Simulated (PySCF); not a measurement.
H$_{3}$GeO$_{3}$, charge +1, singlet, geometry from GFN2-xTB (a state made from the parent by changing its charge). Base run: B3LYP/STO-3G in PySCF.

Geometry (Å):
```xyz
7

O     -1.2088    -0.8814    -0.6525
Ge     0.0105     0.0018     0.0048
O     -0.2119     1.6415     0.1649
O      1.3164    -0.9148     0.4190
H     -2.0476    -0.4918    -0.9495
H      0.3938     2.3025     0.5259
H      2.1509    -0.6299     0.8192
```
Charge +1, spin multiplicity 1.
All else is at PySCF's defaults.

Each row names what was changed in the base input (with any setting that the change needs).

| change | basis functions | E (Eh) | HOMO (eV) | HOMO-LUMO gap (eV) |
|---|---|---|---|---|
| base | 36 | -2277.16763 | -11.66 | 7.30 |
| basis = cc-pVTZ-DK; relativity = spin-free X2C | 175 | -2326.34614 | -15.80 | 7.84 |
| basis = x2c-SVPall; relativity = spin-free X2C; nucleus = Gaussian (with mol.nucmod = 'G') | 89 | -2325.67603 | -15.67 | 7.82 |
| basis = ANO-RCC-VDZP; relativity = spin-free X2C | 84 | -2326.31102 | -15.95 | 7.88 |
| basis = ANO-RCC-VDZP; relativity = none | 84 | -2291.14009 | -15.96 | 7.99 |
| basis = cc-pVTZ-DK; relativity = none | 175 | -2291.44391 | -15.79 | 8.00 |
| basis = x2c-SVPall; relativity = none | 89 | -2295.35126 | -15.67 | 8.06 |
| basis = ANO-RCC-VDZP; relativity = spin-free X2C; nucleus = Gaussian (with mol.nucmod = 'G') | 84 | -2326.29763 | -15.95 | 7.88 |
| basis = cc-pVTZ-DK; relativity = spin-free X2C; nucleus = Gaussian (with mol.nucmod = 'G') | 175 | -2326.33302 | -15.80 | 7.84 |
| basis = x2c-SVPall; relativity = spin-free X2C | 89 | -2325.68640 | -15.67 | 7.82 |

Absolute energies of different levels of theory aren't comparable as measures of quality.

Basis sets contracted for a relativistic Hamiltonian are a mismatch without it, so the rows without relativity aren't non-relativistic limits. No row has spin-orbit coupling; sets with core potentials leave out the core electrons.
